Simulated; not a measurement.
One change: `[CH3][AlH][CH]=O` becomes `[CH3][Al]([NH2])[CH]=O`.

PBE0-D4/def2-TZVP geometries, multiplicity 1. Each molecule was computed in one conformer, which needn't be the lowest.

```csv
property,`[CH3][AlH][CH]=O`
LUMO energy (ωB97M-V/def2-TZVPP) / eV,-0.38
LUMO energy (PBE0/def2-TZVPP) / eV,-2.27
HOMO–LUMO gap (PBE0/def2-TZVPP) / eV,4.14
LUMO energy (B3LYP/def2-TZVPP) / eV,-2.51
HOMO energy (PBE0/def2-TZVPP) / eV,-6.41
HOMO energy (B3LYP/def2-TZVPP) / eV,-6.22
```

Problem. What does the change do to each property? (Estimate.)

Solution. The calculation gave: 
| property | `[CH3][Al]([NH2])[CH]=O` | shift |
| --- | --- | --- |
| LUMO energy (ωB97M-V/def2-TZVPP) / eV | 0.44 | 0.82 |
| LUMO energy (PBE0/def2-TZVPP) / eV | -1.62 | 0.65 |
| HOMO–LUMO gap (PBE0/def2-TZVPP) / eV | 4.63 | 0.49 |
| LUMO energy (B3LYP/def2-TZVPP) / eV | -1.86 | 0.65 |
| HOMO energy (PBE0/def2-TZVPP) / eV | -6.25 | 0.16 |
| HOMO energy (B3LYP/def2-TZVPP) / eV | -6.06 | 0.16 |

With PBE0 the HOMO rises by 0.16 eV and the LUMO rises by 0.65 eV, so the gap widens by about 0.49 eV. PBE moves the HOMO by 0.19 eV and ωB97M-V by 0.12 eV.

B3LYP here is the variant with VWN-RPA as its local correlation; programs differ in this.

Positive LUMOs are unbound, so they and the gaps depend on the basis.

Wall times of runs on species here (9 to 11 atoms): PBE0-D4/def2-TZVPP single point (2 runs), 2.5 to 2.9 s each on 2 to 4 threads; PBE0-D4/def2-TZVP vibrational analysis, 2.2 min on 2 threads. The processor was Arm Neoverse V1. The hosts were shared, so the times are rough. The program was a development build.
